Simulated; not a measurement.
Correlation energies from several functionals, in hartree. Species: Sb [Kr] 4d10 5s2 5p3; Rf2+ [Rn] 5f14 7s2. All-electron calculation, non-relativistic Kohn-Sham, PBE, spin-polarised, spherical densities, point nucleus. Program: a radial shooting solver on a logarithmic mesh with Libxc functionals. Every spin shell is full or empty, so the densities are truly spherical. Functionals are evaluated on that one density, not self-consistently.

functional	Sb	Rf2+
PW92	-4.8336	-11.119
VWN5	-4.8551	-11.163
PZ	-4.8305	-11.135
Wigner	-2.6493	-5.5505
Chachiyo	-4.7689	-11.010
PBE	-2.7024	-6.6931
PBEsol	-3.0585	-7.4487
PW91	-2.9194	-7.1599
AM05	-4.5055	-10.537
Tao-Mo	-2.6092	-6.5757

Of two timed runs behind this, the shorter needed 0.37 s of wall time and the longer 0.61 s, on one thread (processor not recorded).
